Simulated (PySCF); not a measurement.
PySCF input:

```python
from pyscf import gto, scf, dft

mol = gto.M(
    atom='''
    S     0.00000000    0.00000000   -0.00000000
    H     1.41402883   -0.00613539    0.00185772
    H    -1.41402883    0.00613539   -0.00185772
    H     0.00615167    1.41397409   -0.01257224
    H    -0.00615167   -1.41397409    0.01257224
    H    -0.00180308    0.01258019    1.41398625
    H     0.00180308   -0.01258019   -1.41398625
    ''',
    basis='def2-tzvpd',
    charge=1,
    spin=1,
    verbose=4,
)

mf = dft.UKS(mol, xc='m062x').density_fit(auxbasis='def2-universal-jkfit')
mf.grids.level = 4
mf.conv_tol = 1e-9
mf.max_cycle = 100
mf.max_memory = 1500
mf.kernel()
if not mf.converged:
    mf = mf.newton()
    mf.kernel(mf.make_rdm1())
for _ in range(2):
    mo, _, stable, _ = mf.stability(return_status=True)
    if stable:
        break
    mf.kernel(mf.make_rdm1(mo, mf.mo_occ))
mf.analyze()
```

Which total energy does the run end on?

-401.19215 Eh (M06-2X/def2-TZVPD).

This state (charge 1, doublet) is run at the relaxed geometry of the species with charge 0 and multiplicity 1.
